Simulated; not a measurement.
C2H6OSi2 can be A, `O=C1C[SiH]1[SiH3]`, or B, `O[SiH]1C=C1[SiH3]`.

Calculated with an electronic-structure code (gas phase, PBE0-D4/def2-TZVP geometries, no zero-point term in ΔE). CCSD(T)/CBS adds triple-zeta CCSD(T) − MP2 to the extrapolated MP2 energy (def2 sets, frozen cores). DFT in def2-TZVPP. B3LYP here is the variant with VWN-RPA as its local correlation; programs differ in this. One conformer a species, not always the lowest.

A:

Z-matrix (Å, degrees):
```
C
C 1 1.494
Si 1 1.911 2 66.2
H 1 1.089 2 116.6 3 116.8
H 1 1.091 2 114.3 3 -109.0
O 2 1.190 1 138.0 3 -174.2
Si 3 2.325 1 117.0 2 -110.3
H 3 1.485 1 115.8 2 103.3
H 7 1.486 3 107.5 1 33.0
H 7 1.485 3 110.2 1 152.5
H 7 1.487 3 111.1 1 -86.4
```

B:

Z-matrix (Å, degrees):
```
Si
C 1 1.783
C 1 1.808 2 44.3
O 1 1.638 2 125.2 3 -106.0
H 1 1.471 2 124.1 3 105.3
H 2 1.086 1 159.3 3 177.3
Si 3 1.848 1 156.7 2 -177.8
H 4 0.959 1 117.3 2 26.0
H 7 1.489 3 111.4 1 178.6
H 7 1.487 3 109.1 1 58.1
H 7 1.486 3 109.5 1 -60.5
```

Q: Which is lower in electronic energy at CCSD(T)/CBS, and by how much? (Estimate.)

A: the program gave: B, by 175.1 kJ/mol.

Q: Give E(B) − E(A) in kJ/mol with B3LYP-D4, ωB97M-V, B3LYP, r2SCAN-D4, B2PLYP, MP2/def2-TZVPP, PBE0-D4. (Estimate.)

A: The calculation gave: B3LYP-D4 -153.2, ωB97M-V -170.0, B3LYP -151.6, r2SCAN-D4 -147.3, B2PLYP -164.3, MP2/def2-TZVPP -184.7, PBE0-D4 -142.3. None reverses the order clearly.

Largest T1 diagnostic: 0.017.

In def2-TZVPP, CCSD(T) changes the Hartree–Fock value by +30.0 kJ/mol (the triples alone add +7.1 kJ/mol) and MP2 changes it by +11.9 kJ/mol. From PBE to PBE0 (25 % exact exchange), in def2-TZVPP and without D4, E(B) − E(A) moves by −23.5 kJ/mol.

Wall times of runs on species here (11 atoms): PBE0-D4/def2-TZVPP single point (2 runs), 3.7 to 3.8 s each; B3LYP-D4/def2-TZVPP single point (2 runs), 4.2 to 6 s each; B97M-V/def2-TZVPP single point, 11 s; wB97M-V/def2-TZVPP single point (2 runs), 11 to 14 s each; CCSD(T)/def2-TZVPP single point (2 runs), 2.2 to 2.7 min each; PBE0-D4/def2-TZVP vibrational analysis, 2.8 min. They ran on 4 threads of Arm Neoverse V1 or Arm Neoverse V2 (where recorded). Some hosts were shared, and the program was a development build.
